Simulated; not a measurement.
Reactions of CH4AlBrO, SMILES `[OH][AlH][CH2]Br`.

Isolated molecules relaxed with PBE0-D4/def2-TZVP; ΔE leaves out vibrations. CCSD(T)/CBS adds triple-zeta CCSD(T) − MP2 to the extrapolated MP2 energy (def2 sets, frozen cores). This one scheme is used for every species. DFT in def2-TZVPP. For Br, Ge outer-core shells are correlated without core-valence functions, which leaves a few kJ/mol of doubt a bond. Scalar relativity is left out up to krypton. Each species was taken in one conformer, which may not be the lowest. Close contacts that the SMILES don't draw, and that count in the energies: Br···Al 2.72 Å in `[OH][AlH][CH2]Br`; F···Al 2.04 Å in `[OH][AlH][S]BF`.

```tsv
reaction	CCSD(T)/CBS(def2) (eV)
`[OH][AlH][CH2]Br` + H₂S → `[OH][AlH][CH2]S` + HBr	0.05
`[OH][AlH][CH2]Br` + `FBS` → `[OH][AlH][S]BF` + `CBr`	?
`[OH][AlH][CH2]Br` + `CBr` → `BrCCBr` + `[OH][AlH2]`	0.38
`[OH][AlH][CH2]Br` + HCl → `[OH][AlH][Cl]` + `CBr`	-1.68
`[OH][AlH][CH2]Br` + `[CH3][GeH3]` → `[GeH3][CH2]CBr` + `[OH][AlH2]`	0.49
`[OH][AlH][CH2]Br` + `OCF` → `[OH][AlH][O]CF` + `CBr`	?
`[OH][AlH][CH2]Br` + H₂O → `[OH][AlH][OH]` + `CBr`	-1.35
`[OH][AlH][CH2]Br` + `C[SiH](O)F` → `C[Si](O)(F)[AlH][OH]` + `CBr`	0.26
`[OH][AlH][CH2]Br` + silanol → `[OH][AlH][CH2]O[SiH3]` + HBr	?
```

Question: Fill in the missing values. (An estimate is asked.)

Answer: the program gave: `[OH][AlH][CH2]Br` + `FBS` → `[OH][AlH][S]BF` + `CBr`: -1.26 eV; `[OH][AlH][CH2]Br` + `OCF` → `[OH][AlH][O]CF` + `CBr`: -1.41 eV; `[OH][AlH][CH2]Br` + silanol → `[OH][AlH][CH2]O[SiH3]` + HBr: +0.67 eV.

Largest T1 diagnostic: 0.014, for `[OH][AlH][S]BF`.

Wall-clock times of runs on species here (2 to 12 atoms): PBE0-D4/def2-TZVPP single point (21 runs), 0.2 to 7 s each on 2 to 4 threads, plus one NVIDIA H100 GPU for one of the runs; PBE0-D4/def2-TZVP vibrational analysis (16 runs), 0.8 s to 2.9 min each on 2 to 4 threads. They ran on various AMD EPYC, Arm Neoverse and Intel Xeon processors (where recorded). Some hosts and some GPUs were shared, so the times are rough. The program was a development build.
